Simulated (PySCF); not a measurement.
From one molecule to another.

First species: C5H9F3N (charge +1).
SMILES: `FC(F)(F)C[NH+]1CCC1`

Second species: C2H9OPSi2.
Geometry (GFN2-xTB, Å), atoms numbered from 1 in this order:
```xyz
15
C2H9OPSi2 angstrom
P      2.7972   -0.0622    0.8245
Si     0.9502    0.4565   -0.3128
C     -0.1656   -1.0631   -0.6188
C     -1.6098   -0.6052   -0.3776
Si    -1.5724    0.7938    0.9182
O     -0.0261    1.2938    0.6978
H      3.4497   -0.5669   -0.2862
H      3.3757    1.1846    0.6750
H      1.1013    1.3069   -1.4998
H      0.0944   -1.8409    0.1035
H     -0.0566   -1.5070   -1.6079
H     -2.2416   -1.4490   -0.1012
H     -2.0153   -0.2098   -1.3113
H     -2.4109    1.9342    0.5740
H     -1.6747    0.3424    2.3007
```

Levels: PBE0/def2-SVPD for HOMO energy, LUMO energy, HOMO–LUMO gap and static isotropic polarisability; TDDFT PBE0/def2-SVPD for lowest singlet excitation; TDA PBE0/def2-SVPD for lowest triplet excitation (Tamm–Dancoff). Geometries: GFN2-xTB. All species are isolated and taken at one optimised geometry, non-relativistic unless stated; the electronic structure was computed with PySCF and density fitting.

Dipoles, sizes and rotational constants follow the conformer. The torsions of the flexible species, by atom-mapped SMILES:
- `[F:1][C:2]([F:3])([F:4])[CH2:5][NH+:6]1[CH2:7][CH2:8][CH2:9]1`: F1–C2–C5–N6 -67°, C2–C5–N6–C7 73°

The conformers of `P[Si@H]1CC[SiH2]O1` aren't listed.

```json
{"property": "HOMO energy", "column X": "-14.88 eV", "column Y": "-7.45 eV"}
{"property": "LUMO energy", "column X": "-4.39 eV", "column Y": "0.07 eV"}
{"property": "HOMO–LUMO gap", "column X": "10.49 eV", "column Y": "7.52 eV"}
{"property": "lowest singlet excitation", "column X": "9.18 eV", "column Y": "6.34 eV"}
{"property": "lowest triplet excitation (Tamm–Dancoff)", "column X": "8.95 eV", "column Y": "5.56 eV"}
{"property": "static isotropic polarisability", "column X": "62.1 au", "column Y": "100.6 au"}
```

Which column belongs to which species?

Column X is the first species and column Y the second. The first has 18 atoms and 72 electrons, the second 15 and 72; their charges are +1 and 0, their HOMO energies -14.88 eV and -7.45 eV.

How does each property change from the first species to the second?

HOMO energy +7.43 eV; LUMO energy +4.46 eV; HOMO–LUMO gap -2.97 eV; lowest singlet excitation -2.84 eV; lowest triplet excitation (Tamm–Dancoff) -3.39 eV; static isotropic polarisability +38.5 au.

On the first: No computed singlet falls in the visible range (750 to 380 nm, 1.65 to 3.26 eV); S1 lies 5.92 eV above its blue end. In wavenumbers S1 is 74100 cm⁻¹ (1 eV = 8065.54 cm⁻¹).

On the second: S1 lies 1.18 eV below the HOMO–LUMO gap; its leading configuration is HOMO→LUMO, weight 0.48, beside HOMO→LUMO+1, weight 0.33. No computed singlet falls in the visible range (750 to 380 nm, 1.65 to 3.26 eV); S1 lies 3.08 eV above its blue end.

Run times: of two timed runs behind this (TDDFT PBE0/def2-SVPD; inputs of 15 to 18 atoms), the shorter took 26 s of wall time and the longer 71 s, on one thread of Arm Neoverse V2 or Intel Xeon Platinum 8488C. The hosts were shared, so the times are rough.
